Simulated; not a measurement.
Program: an electronic-structure code.

The input (input.yaml):

```yaml
crystal:
  periodic: [false, false, false]
  atoms:
    - { symbol: Si, position_ang: [-0.4584, -0.068042, 0.29636] }
    - { symbol: C, position_ang: [0.346745, -0.016238, 1.99994] }
    - { symbol: H, position_ang: [-0.406652, -0.130588, 2.79712] }
    - { symbol: H, position_ang: [1.089539, -0.822336, 2.119509] }
    - { symbol: H, position_ang: [0.862026, 0.945211, 2.161565] }
    - { symbol: F, position_ang: [0.664504, -0.095361, -0.911779] }
    - { symbol: O, position_ang: [-1.430583, 1.328245, 0.167687] }
    - { symbol: Si, position_ang: [-2.366974, 1.474497, -1.266463] }
    - { symbol: H, position_ang: [-3.38949, 0.432487, -1.38242] }
    - { symbol: H, position_ang: [-3.026192, 2.770238, -1.178675] }
    - { symbol: H, position_ang: [-1.557501, 1.435769, -2.486437] }
    - { symbol: F, position_ang: [-1.369122, -1.426983, 0.080493] }
basis:
  gaussian: { orbitals: STO-3G }
hamiltonian:
  xc: pbe
md:
  timestep: 1.0
  n_steps: 25
  ensemble: nve
  temperature: 1000.0
  initial_velocities: maxwell_boltzmann
  seed: 625067
  masses: [{ species: Si, mass: 0.0 }]
```

Run as:

```bash
$ dft run input.yaml --threads 1 --pin off --max-ram 2048MiB --backend cpu --events-out ev --progress --plain --runs-dir out
```

Question: Does this input run?

Answer: The input was rejected before any iteration.

```
Error: invalid value for `md.masses[].mass`: must be finite and > 0; got 0 u
```

Timing: the PBE/STO-3G dynamics run behind this (12 atoms in its input) lasted 0.03 s of wall time on one thread of Arm Neoverse V1. The host was shared, and the program was a development build.
